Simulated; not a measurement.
Polarisabilities and homonuclear dispersion coefficients (atomic units). All-electron calculation, scalar-relativistic Kohn-Sham, exchange-only LDA, spin-polarised, spherical densities, finite nucleus; open shells are filled with parallel spins first (spin-orbit coupling, left out, can overturn this in heavy ions); Fermi nuclear charge, rms radius of each element as measured or else 0.836 A^(1/3) + 0.57 fm. Program: a radial shooting solver on a logarithmic mesh with Libxc functionals. Response by self-consistent Sternheimer equations with the Hartree and adiabatic exchange-only LDA kernel, the relativistic mass of each level held fixed and spin-orbit coupling left out. For heavy and open-shell atoms this level of theory can miss by tens of per cent. "Uncoupled" leaves out the induced potential. Quadrupole and octupole values are given only where no p, d or f shell is open.

| species | configuration | alpha1 (bohr^3) | alpha1, uncoupled | C6 | recommended alpha1 |
|---|---|---|---|---|---|
| Am | [Rn] 5f7 7s2 | 157.2 | 311.1 | - | 131 +/- 25 |
| Bk | [Rn] 5f9 7s2 | 140.1 | 283.4 | 2096 | 125 +/- 25 |
| Pr3+ | [Xe] 4f2 | 7.481 | 13.58 | 45.15 | - |
| At+ | [Hg] 6p4 | 25.55 | 41.75 | 258.8 | - |

Recommended values: Schwerdtfeger and Nagle, table of static dipole polarisabilities (2023 update), measured or computed.

Run times: 4 timed runs behind this needed 1.4 to 2.4 s of wall time each, on one thread (processor not recorded).
